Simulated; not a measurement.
`C=CB[SeH]` + `[CH3][Zn][NH2]` → `C=C[NH][Zn][CH3]` + `B[SeH]`  (substitution at a C–B bond)

Computed with an electronic-structure code on PBE0-D4/def2-TZVP structures; ΔE is electronic, products minus reactants. CBS: MP2 limit from def2 TZ/QZ plus the TZ coupled-cluster correction, frozen cores. Functionals use def2-TZVPP. B3LYP here is the variant with VWN-RPA as its local correlation; programs differ in this. For Se outer-core shells are correlated without core-valence functions, which leaves a few kJ/mol of doubt a bond. Scalar relativity is left out up to krypton. One conformer a species, not always the lowest.

```tsv
level	ΔE (eV)
PBE-D4	0.49
B97M-V	0.55
B3LYP-D4	0.50
HF/def2-TZVPP	0.48
```

(1) What does CCSD(T)/CBS give? (Estimate.)

Largest T1 diagnostic among the species: 0.014.

## Answers

(1) The program gave: +0.58 eV. The listed levels differ from it by -0.09, -0.03, -0.08, -0.10 eV.

Leaving LDA and LC-ωPBE aside and taking each functional with its dispersion term where it has one, the values, not all of them listed here, spread over 0.07 eV, from revPBE-D4 to B97M-V. LDA lies −0.06 eV from PBE without D4. In def2-TZVPP, CCSD(T) changes the Hartree–Fock value by +0.07 eV (the triples alone add +0.00 eV) and MP2 by +0.10 eV. At CCSD(T), def2-SVP lies −0.27 eV from the extrapolated value and def2-TZVPP −0.03 eV.

Wall times of runs on species here (5 to 12 atoms): revPBE-D4/def2-TZVPP single point (4 runs), 1 to 2.4 s each; PBE0-D4/def2-TZVP vibrational analysis (4 runs), 31 s to 3 min each. They ran on 2 to 4 threads of Arm Neoverse V2 or Intel Xeon Platinum 8488C (where recorded). Some hosts were shared with other jobs. The program was a development build.
